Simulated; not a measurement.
Results of a calculation; reference values are marked as such.
Q: The mean radii <r> (bohr) of the occupied orbitals of an atom or ion are listed with their occupations. Code: a radial shooting solver on a logarithmic mesh with Libxc functionals. Model: Dirac Kohn-Sham, LB94 model potential, spin-unpolarised, spherical densities, finite nucleus; Fermi nuclear charge, rms radius of each element as measured or else 0.836 A^(1/3) + 0.57 fm.

| orbital | occ. | <r> |
|---|---|---|
| 1s1/2 | 2 | 0.01527 |
| 2s1/2 | 2 | 0.06311 |
| 2p1/2 | 2 | 0.05153 |
| 2p3/2 | 4 | 0.06064 |
| 3s1/2 | 2 | 0.1575 |
| 3p1/2 | 2 | 0.1475 |
| 3p3/2 | 4 | 0.1620 |
| 3d3/2 | 3 | 0.1385 |

Name the element and its charge. Open shells, if any, fill j = l - 1/2 first.

A: Z = 85, astatine, charge +64: At64+ in [Ar] 3d3. The 1s radius gives Z: for a bare nucleus <r> = (2 gamma + 1)/(2Z) with gamma = sqrt(1 - (Z/c)^2), 0.01511 bohr for Z = 85, and screening makes it slightly larger (0.01527 here). The occupations add up to 21, and the charge is Z minus that.

Timing: the run behind this took 0.13 s on one thread (processor not recorded).
